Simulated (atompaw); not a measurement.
## Pseudopotential generation for polonium (Po): PAW (atompaw), PBEsol, scalar-relativistic.

atompaw 4.2.0.5 input, output lines left out:

```
Po 84
GGA-PBESOL scalarrelativistic loggrid 2001 logderivrange -4 5 226
6 6 5 4 0 0
6 0 1.5
6 1 4.5
0 0 0
c
c
c
c
c
v
c
c
c
c
v
c
c
v
c
2
2.25 1.75 1.70 1.40
y
2.5
n
y
1.4
n
y
-1.3
n
modrrkj vanderbiltortho besselshape
bessel
2.25
2.25
2.25
2.25
1.30
1.30
```

All-electron outer shells of the reference configuration (PBEsol, scalar-relativistic, ld1.x):

| shell | level (eV) | outermost node (bohr) | outermost maximum (bohr) |
| --- | --- | --- | --- |
| 5s | -172.78 | 0.43 | 0.76 |
| 5p | -107.00 | 0.47 | 0.83 |
| 5d | -34.00 | 0.50 | 0.99 |
| 6s | -17.47 | 0.96 | 1.79 |
| 6p | -5.98 | 1.11 | 2.30 |

(1) Is a potential produced?

Answers

(1) No. atompaw 4.2.0.5 stopped with "atompaw: The overlap operator has at least one negative eigenvalue!": the overlap operator built from these waves and projectors is not positive definite.

Cost: the atompaw run behind this lasted 7.1 s of wall time on one thread (processor not recorded).
